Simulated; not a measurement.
# One arrangement of a pair

The pair of CH₄S (SMILES CS, atoms 1–6) and CHF₃O₃S (SMILES OS(=O)(=O)C(F)(F)F, atoms 7–15), both closed shells, in one local arrangement (a lower one may exist), relaxed at PBE0-D4/def2-TZVP:

C1  (-0.268, 0.068, -2.769)
S2  (1.310, -0.121, -1.906)
H3  (-1.055, 0.337, -2.069)
H4  (-0.489, -0.901, -3.216)
H5  (-0.178, 0.810, -3.560)
H6  (1.338, 1.091, -1.329)
O7  (0.139, -1.440, 0.607)
S8  (-0.809, -0.438, 1.315)
O9  (-1.242, 0.568, 0.401)
O10  (-1.713, -1.165, 2.128)
C11  (0.383, 0.396, 2.451)
F12  (1.360, 0.952, 1.737)
F13  (-0.248, 1.340, 3.126)
F14  (0.910, -0.473, 3.294)
H15  (0.562, -1.023, -0.211)
(Å)

Program: an electronic-structure code. Basis: def2-TZVPPD, with def2-QZVPPD for the basis limit. Cores are frozen in the correlated methods. B3LYP uses VWN-RPA correlation. Extrapolation: Hartree–Fock as exp(−7.88 √X), correlation as X^−2.97. Interaction energies count from these two fragments, frozen as in the pair, with the counterpoise correction; negative means bound.

Question: What is the interaction energy by CCSD(T) at an estimated basis limit (MP2 extrapolated from triple and quadruple zeta, plus CCSD(T) − MP2 in triple zeta)? (An estimate is asked for; the value comes from the calculation.)

Answer: By the calculation: -52.2 kJ/mol. Hartree–Fock alone gives -27.4 kJ/mol at the basis limit. It counts from the two fragments frozen as in the pair.

The same quantity by other methods in triple zeta, and each one's difference from that estimate:
```tsv
method	E_int (kJ/mol)	difference
PBE-D4	-59.4	-7.2
revPBE-D4	-56.8	-4.6
BLYP-D4	-56.8	-4.6
r2SCAN-D4	-57.5	-5.3
B97M-V	-51.3	0.9
PBE0-D4	-58.3	-6.1
B3LYP-D4	-57.1	-4.9
HSE06-D4	-58.1	-5.9
wB97X-V	-52.9	-0.7
wB97M-V	-51.7	0.5
B2PLYP	-45.2	7.0
HF	-27.4	24.8
MP2	-50.7	1.5
CCSD	-43.9	8.3
CCSD(T)	-48.2	4.0
```
Differences are method less estimate.

Question: Which atoms make the shortest contact between the fragments?

Answer: S2 and H15, 2.06 Å apart.

Energy to bend the free fragments (PBE0-D4 minima) into their shapes in the pair, CCSD(T)/def2-TZVPPD: CH₄S 0.3 kJ/mol; CHF₃O₃S 6.3 kJ/mol. This must be added to the interaction energy to get the binding energy from relaxed fragments.

Basis-set superposition shift (counterpoise-corrected less uncorrected): CCSD(T) 6.3; MP2 6.2; HF 0.6; PBE0-D4 0.7; wB97M-V 0.8 kJ/mol.

T1 diagnostic: at most 0.016.

For scale, one of the runs: CCSD(T)/def2-TZVPPD, 501 basis functions (an equivalent command: `dft run in.yaml --threads 6 --backend cuda`). Hardware: 6 CPU threads and a share of one NVIDIA H100, shared host. Wall time 41 s; peak host memory 2.9 GiB.
